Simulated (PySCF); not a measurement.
Isomers C₅H₁₀O₃:

A. `InChI=1S/C5H10O3/c1-4(6)8-5(2)7-3/h5H,1-3H3/t5-/m0/s1`
B. `InChI=1S/C5H10O3/c1-5(6)3-8-4-7-2/h3-4H2,1-2H3`
C. `CCC1OCOCO1`

Spectrum 1. $^{1}$H NMR (500 MHz, computed): δ 5.41 (m, 2H), 5.16 (m, 2H), 4.60 (m, 1H), 1.71 (m, 2H), 0.99 (t, 3H). $^{13}$C{$^{1}$H} NMR (computed): δ 107.2 (CH), 96.3 (CH2), 32.9 (CH2), 10.3 (CH3).

Spectrum 2. $^{1}$H NMR (500 MHz, computed): δ 6.25 (q, 1H), 3.56 (s, 3H), 2.14 (s, 3H), 1.35 (d, 3H). $^{13}$C{$^{1}$H} NMR (computed): δ 176.7 (C), 97.3 (CH), 59.1 (CH3), 23.4 (CH3), 23.4 (CH3).

Spectrum 3. $^{1}$H NMR (500 MHz, computed): δ 4.96 (s, 2H), 4.07 (s, 2H), 3.52 (s, 3H), 2.31 (s, 3H). $^{13}$C{$^{1}$H} NMR (computed): δ 214.8 (C), 98.7 (CH2), 75.5 (CH2), 56.5 (CH3), 22.7 (CH3).

In vacuum, non-relativistic Hamiltonian, single conformer, equivalent nuclei averaged. PBE0/pcSseg-1 with gauge-including orbitals; geometry: GFN2-xTB; PySCF 2.14.0 with density-fitted response routines.

Shifts are taken against calculated references (same method and geometry level): $^{1}$H (σref 31.72) and $^{13}$C (σref 186.93) against TMS. Where no couplings were computed, multiplicities follow the n + 1 count of equivalent neighbours, and m marks all less simple cases (inequivalent or close neighbours, rings, F or P nearby). Shifts are as computed. Against solution values, carbons near 30 ppm lie about +3 ppm off and those near 130 ppm about +5 ppm. Of 1211 compounds with measured shifts, 218 miss one by over three times the rms of a fit or turn the order of signals round; such compounds aren't used in these exercises.

Q: Which spectrum belongs to which compound?

A: 1–C, 2–A, 3–B.

- Spectrum 1 (C): 4 $^{13}$C signals; δC 107.2 is an sp3 carbon bearing two oxygens; δC 96.3 is an sp3 carbon bearing two oxygens.
- Spectrum 2 (A): 5 $^{13}$C signals; δC 176.7 is an ester carbonyl carbon; δC 97.3 is an sp3 carbon bearing two oxygens.
- Spectrum 3 (B): 5 $^{13}$C signals; δC 214.8 is a ketone carbonyl carbon; δC 98.7 is an sp3 carbon bearing two oxygens.

Timing: 3 timed runs behind this (PBE0/pcSseg-1 NMR shielding; inputs of 18 atoms) took 21 to 43 s of wall time each, on one thread of Arm Neoverse N1 (where recorded). Some hosts were shared with other jobs, which can slow a run.
